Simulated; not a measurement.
The numbers below are computed, except where a source is named.
All-electron atom: the calcium ion Ca+ in [Ne] 3s1.5 3p6 4s1.5 (fractional occupations, a model configuration). Code: a radial shooting solver on a logarithmic mesh with Libxc functionals. Model: scalar-relativistic Kohn-Sham, exchange-only B88, spin-polarised, spherical densities, finite nucleus; open shells are filled with parallel spins first; Fermi nuclear charge, rms radius 3.4776 fm.

Normalised radial functions P(r) = r R(r), r in bohr:

r,3s down
0.003759,0.0662
0.005608,0.0946
0.008367,0.1327
0.01248,0.1806
0.01862,0.2345
0.028,0.2830
0.04177,0.2972
0.06232,0.2354
0.09297,0.0547
0.1387,-0.2367
0.2069,-0.5014
0.3087,-0.4683
0.4605,0.0398
0.6869,0.7496
1.025,1.0391
1.541,0.6859
2.299,0.2257
3.43,0.0316
5.117,0.0014
7.633,0.0000
11.39,0.0000

3s down: eigenvalue -56.218 eV, 2 radial nodes at r = 0.101, 0.450 bohr, <r> = 1.14 bohr, 90 % of the charge inside 1.71 bohr.

Run time: the calculation behind this took 0.17 s (wall time) on one thread (processor not recorded).
